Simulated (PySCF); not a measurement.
Species: C3H3F3O2.
SMILES: `COC(=O)C(F)(F)F`

Torsions of this conformer, `[CH3:1][O:2][C:3](=[O:4])[C:5]([F:6])([F:7])[F:8]`: C1–O2–C3–O4 0°, O2–C3–C5–F6 -57°.

The closed-shell ground state was solved at several levels (PySCF, density fitting, gas phase, non-relativistic). Geometry: PBE0-D3(BJ)/def2-SVP, one conformer, isolated molecule.

| level | basis functions | total energy (Eh) | HOMO (eV) | LUMO (eV) | gap (eV) | dipole (D) |
| --- | --- | --- | --- | --- | --- | --- |
| PBE0/6-311+G(2d,p) | 234 | -565.7156 | -9.06 | -0.98 | 8.08 | 2.93 |
| PBE0/cc-pVTZ | 282 | -565.7454 | -8.89 | -0.77 | 8.12 | 2.80 |
| PBE0/aug-cc-pVDZ | 211 | -565.6103 | -9.01 | -0.95 | 8.06 | 2.89 |
| BLYP/pcSseg-1 | 151 | -565.9862 | -7.06 | -1.76 | 5.30 | 2.84 |
| CAM-B3LYP/def2-SVPD | 199 | -565.5469 | -10.69 | 0.13 | 10.82 | 3.02 |
| PBE0/cc-pVDZ | 127 | -565.5648 | -8.63 | -0.51 | 8.12 | 2.73 |
| BP86/pcSseg-1 | 151 | -566.0717 | -7.31 | -2.00 | 5.31 | 2.87 |
| PBE0/def2-SVP | 127 | -565.1065 | -8.82 | -0.68 | 8.14 | 2.81 |
| PBE0/pcSseg-1 | 151 | -565.4877 | -9.00 | -0.85 | 8.15 | 2.94 |

Question: Estimate the row for PBE0/6-31G*, a basis of 118 functions; the other rows only guide the guess.

Answer: Total energy -565.5217 Eh, HOMO -8.59 eV, LUMO -0.47 eV, gap 8.12 eV, dipole 2.69 D.

Question: How much does the basis alone move the frontier levels among the 7 PBE0 rows (the withheld one included)?

Answer: The HOMO by 0.47 eV and the LUMO by 0.51 eV. By rising basis size (HOMO, LUMO in eV): 6-31G* -8.59, -0.47; cc-pVDZ -8.63, -0.51; def2-SVP -8.82, -0.68; pcSseg-1 -9.00, -0.85; aug-cc-pVDZ -9.01, -0.95; 6-311+G(2d,p) -9.06, -0.98; cc-pVTZ -8.89, -0.77.

Question: How far do the dipole and the HOMO energy spread over the levels?

Answer: The dipole runs from 2.69 to 3.02 D (mean 2.85 D) and the HOMO from -10.69 to -7.06 eV.

Run times: 10 timed runs behind this (inputs of 11 atoms) took 9.7 s to 2.1 min of wall time each (median 19 s), on one thread (processor not recorded). Of these: PBE0/6-31G* NMR shielding, 9.7 s; PBE0/def2-SVP NMR shielding, 12 s; BP86/pcSseg-1 NMR shielding, 17 s; BLYP/pcSseg-1 NMR shielding, 21 s; PBE0/aug-cc-pVDZ NMR shielding, 27 s; TDDFT CAM-B3LYP/def2-SVPD, 2.1 min. This isn't a like-for-like benchmark.
